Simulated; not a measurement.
A geometry optimisation was started from the structure below. C5H10Si (intended: SMILES C#C[Si](C)(C)C), bond Si2-C3 stretched by 0.9 A.

```xyz
16

C     -1.2155    -1.2297    -0.9217
Si    -0.0243    -0.2013     0.0824
C      0.0356     2.3784    -0.9157
C     -0.5804    -0.1667     1.8639
C      1.6363    -0.9278    -0.0190
C      2.7386    -1.4100    -0.0863
H     -2.2300    -0.7853    -0.8594
H     -1.2395    -2.2640    -0.5213
H     -0.8850    -1.2501    -1.9804
H     -0.9794     2.8218    -0.8536
H      0.3659     2.3577    -1.9745
H      0.7434     2.9895    -0.3189
H      0.1275     0.4446     2.4605
H     -1.5951     0.2773     1.9253
H     -0.6045    -1.2011     2.2640
H      3.7066    -1.8335    -0.1453
```
Charge 0, spin multiplicity 1.

Q: Does this structure survive relaxation with PBE0/def2-TZVP, restricted, and what comes out?

A: After 8 energy evaluations the energy has fallen by 57.9 kcal/mol and the intended bonds are there. Against the start: Newly counted as bonds: Si2–C3 (2.77 → 1.87 Å). The end point (C3v): minimum.

Final geometry:
```xyz
16

C     -1.2141    -1.0332    -1.0140
Si    -0.0534     0.0233     0.0033
C      0.0327     1.7623    -0.6800
C     -0.5726     0.0407     1.8001
C      1.6311    -0.7156    -0.0988
C      2.7350    -1.2004    -0.1655
H     -2.2307    -0.6311    -0.9815
H     -1.2429    -2.0582    -0.6368
H     -0.8970    -1.0683    -2.0589
H     -0.9494     2.2419    -0.6391
H      0.3646     1.7580    -1.7208
H      0.7327     2.3742    -0.1062
H      0.1199     0.6340     2.4018
H     -1.5717     0.4719     1.9091
H     -0.5936    -0.9712     2.2115
H      3.7095    -1.6284    -0.2243
```

Bonds are judged by distance (1.2 times the sum of covalent radii, 1.32 for bridging hydrogen, 1.5 where pieces are held stiffly; atoms across a flat four-ring of two O, N, S or halogen bridges, and doubly bridged s-block atoms, are not joined).
